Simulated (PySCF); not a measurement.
**What settings do to a single point of OsS3F2**

The sound run of OsS3F2 (singlet) uses PySCF 2.14.0, RKS B3LYP, Os def2-SVP with ECP60, S def2-SVP, F def2-SVP; non-relativistic Hamiltonian with scalar-relativistic core potentials where named; density fitting; no spin-orbit coupling, grid (50, 194), threshold 1e-8 Eh and 55 cycles, at the relaxed geometry:

```xyz
6

Os   -0.0467    0.0000    0.0000
S    -1.1134    0.0000    1.8417
S    -1.1134    0.0000   -1.8417
S     2.0818    0.0000    0.0000
F    -0.0459    1.9330    0.0000
F    -0.0459   -1.9330    0.0000
```

There Os1 has a Mulliken charge of 0.66 e and the dipole about the centre of mass is 0.01 D. Each run below changes one thing and starts from free metal ions and neutral atoms unless it says otherwise; with 55 cycles, smearing, a level shift and second-order steps follow where DIIS fails, and their cycles count. Energy shifts count from the sound run.

| change | outcome | cycles | energy shift (eV) | largest force component (eV/Å) | charge on Os1 (e) | dipole about the centre of mass (D) |
| --- | --- | --- | --- | --- | --- | --- |
| spin (2S) set to 12, limit 95 cycles | converged | 13 | 20.00 | 8.89 | -0.66 | 0.01 |

Task: One further run converged with energy shift (eV) 0.0896, largest force component (eV/Å) 0.05, charge on Os1 (e) 0.66, dipole about the centre of mass (D) 0.01. Which change was it?
A. grid (30, 86)
B. all coordinates × 1.05
C. start from the bare core Hamiltonian, limit 72 cycles

Result: A.

Task: And the other changes listed?

Result: 
| change | outcome | cycles | energy shift (eV) | largest force component (eV/Å) | charge on Os1 (e) | dipole about the centre of mass (D) |
| --- | --- | --- | --- | --- | --- | --- |
| start from the bare core Hamiltonian, limit 72 cycles | converged | 16 | 0.0000 | 0.00 | 0.66 | 0.01 |
| all coordinates × 1.05 | converged | 15 | 0.67 | 2.56 | 0.63 | 0.01 |

Unsound on purpose, so not properties of the compound: spin (2S) set to 12, limit 95 cycles.

Forces carry noise of the integration grid, about 0.01 to 0.03 eV/Å.

Timing: 6 timed runs behind this (inputs of 6 atoms) took 4.3 to 77 s of wall time each (median 7.2 s), on 2 threads of Arm Neoverse V1. The hosts were shared with other jobs, which can slow a run.
